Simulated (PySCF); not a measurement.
Telling isomers of C$_{5}$H$_{7}$FNPSi apart by NMR

[PySCF 2.14: geometry: GFN2-xTB; σ from GIAO-PBE0/pcSseg-1; non-relativistic Hamiltonian; one averaged value for each set of equivalent atoms; no solvent model; single conformer]

Referencing at the same level of theory: $^{1}$H (σ = 31.72 ppm), $^{13}$C (σ = 186.93 ppm) vs TMS. Splittings of carbon signals by F and P are missing where no couplings were computed. Where no couplings were computed, multiplicities follow the n + 1 count of equivalent neighbours, and m marks all less simple cases (inequivalent or close neighbours, rings, F or P nearby). Shifts are as computed. Against solution values, carbons near 30 ppm lie about +3 ppm off and those near 130 ppm about +5 ppm. Of 1211 compounds with measured shifts, 218 miss one by over three times the rms of a fit or turn the order of signals round; such compounds aren't used in these exercises.

(1) Tabulate the signals of `C=Cn1cpc([SiH3])c1F`, `Cc1cpc([SiH3])c(F)n1` and their relative energies.

(2) What is the quickest way to tell C=Cn1cpc([SiH3])c1F from Cc1cpc([SiH3])c(F)n1?

Results:

(1) 
```tsv
SMILES	carbon types	δC	δH	E rel. (kcal/mol)
C=Cn1cpc([SiH3])c1F	2×C 2×CH 1×CH2	159.7, 150.1, 132.6, 106.2, 104.4	8.46 (m, 1H), 7.05 (m, 1H), 5.47 (m, 1H), 5.17 (m, 1H), 4.58 (m, 3H)	20.6
Cc1cpc([SiH3])c(F)n1	3×C 1×CH 1×CH3	175.5, 171.2, 153.7, 140.1, 29.4	8.72 (m, 1H), 4.74 (m, 3H), 2.85 (s, 3H)	0.0
```

Energies are electronic energies at PBE0/pcSseg-1 on these geometries, without zero-point or thermal terms, each for the one conformer computed, which needn't be the lowest.

(2) Both give the same number of carbon signals, but DEPT or the intensities differ. The first has a terminal =CH2 carbon at 104.4 ppm, the second a methyl carbon on an aromatic ring (CH3) at 29.4 ppm. Their most deshielded carbons lie at 159.7 and 175.5 ppm.

Of two timed runs behind this (PBE0/pcSseg-1 NMR shielding; inputs of 16 atoms), the shorter took 66 s of wall time and the longer 1.8 min, on one thread (processor not recorded).
